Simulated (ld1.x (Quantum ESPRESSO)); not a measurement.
## Logarithmic derivatives: Ac (Z = 89), PAW

```json
{"Element": "Ac (Z = 89)", "Generator": "ld1.x (Quantum ESPRESSO) 7.5", "Type": "PAW", "Functional": "PBE", "Relativity": "scalar-relativistic", "Frozen core": "[Xe] 4f14 5d10", "Valence charge": "11", "Reference configuration": "6s2 6p6 6d1 7s2 7p0", "Partial waves": "6s (bound): rcut 2.00, rcutus 2.20 bohr; 7s (bound): rcut 2.00, rcutus 2.20 bohr; 6p (bound): rcut 3.30, rcutus 3.90 bohr; 7p (bound, empty): rcut 3.30, rcutus 3.90 bohr; 6d (bound): rcut 2.85, rcutus 3.25 bohr; 6d channel at 1.85 Ry: rcut 2.85, rcutus 3.25 bohr; 5f channel at 0.1 Ry: rcut 2.60, rcutus 3.60 bohr", "Local potential": "all-electron potential smoothed inside 2.90 bohr (lloc = -1)", "Core correction": "a·sin(br)/r model core inside 1.20 bohr", "Augmentation charge": "PSQ, inside the norm-conserving radii"}
```

The phase is arctan(r·u′/u) with u = r·R(r), unwrapped; energies in Ry, scanned from -5 to 5 Ry. A pole is an energy at which the radial function vanishes at the test radius. The pseudo phase is shifted by a multiple of π to meet the all-electron one at the reference energy, and phase errors are pseudo minus all-electron; the curves can meet again beyond the range given. Levels narrower than the energy grid can be missing from the lists of poles.

```csv
channel,radius (bohr),reference energy (Ry),"poles, all-electron","poles, pseudo",unbroken range about the reference energy with phases within 0.05 rad,phase error 1 Ry above the reference energy (rad)
s,4.23,-0.29,"-2.99, 0.51, 4.17","-2.99, 0.51, 3.46",below 1.7,-0.001
p,4.23,-0.09,"-1.45, 1.39","-1.45, 1.16",-1.0 to 0.2,-0.047
d,4.23,-0.17,"0.15, 2.87","0.15, 2.89",below 4.2,+0.002
f,4.23,0.10,"0.07, 1.96","0.07, 3.58",0.1 to 0.3,+1.590
```

The ghost test of this file was not conclusive. Its overlap operator is not positive definite in a basis up to 400 Ry (lowest eigenvalue p -0.41), so the file is unfit for use: the generalised eigenproblem breaks down once the basis is large enough, and its test numbers describe a broken file.

Phases in the p channel:

```tsv
E (Ry)	all-electron	pseudo
-5.00	1.460	1.462
-4.74	1.457	1.458
-4.48	1.454	1.455
-4.22	1.450	1.451
-3.96	1.445	1.447
-3.70	1.440	1.442
-3.44	1.434	1.437
-3.18	1.428	1.431
-2.92	1.420	1.425
-2.66	1.411	1.417
-2.40	1.399	1.407
-2.14	1.384	1.395
-1.88	1.359	1.376
-1.62	1.275	1.314
-1.36	-1.710	-1.655
-1.10	-1.789	-1.879
-0.84	-1.841	-1.870
-0.58	-1.913	-1.929
-0.32	-2.046	-2.052
-0.06	-2.388	-2.389
0.20	-3.461	-3.522
0.46	-4.266	-4.328
0.72	-4.511	-4.561
0.98	-4.619	-4.666
1.24	-4.684	-4.731
1.50	-4.732	-4.781
1.76	-4.773	-4.829
2.02	-4.816	-4.883
2.28	-4.869	-4.954
2.54	-4.948	-5.067
2.80	-5.109	-5.298
3.06	-5.636	-5.914
3.32	-7.010	-6.911
3.58	-7.498	-7.364
3.84	-7.649	-7.543
4.10	-7.721	-7.633
4.36	-7.765	-7.688
4.62	-7.795	-7.726
4.88	-7.819	-7.753
```

Run time: the calculation behind this took 2 s of wall time on one thread (processor not recorded).
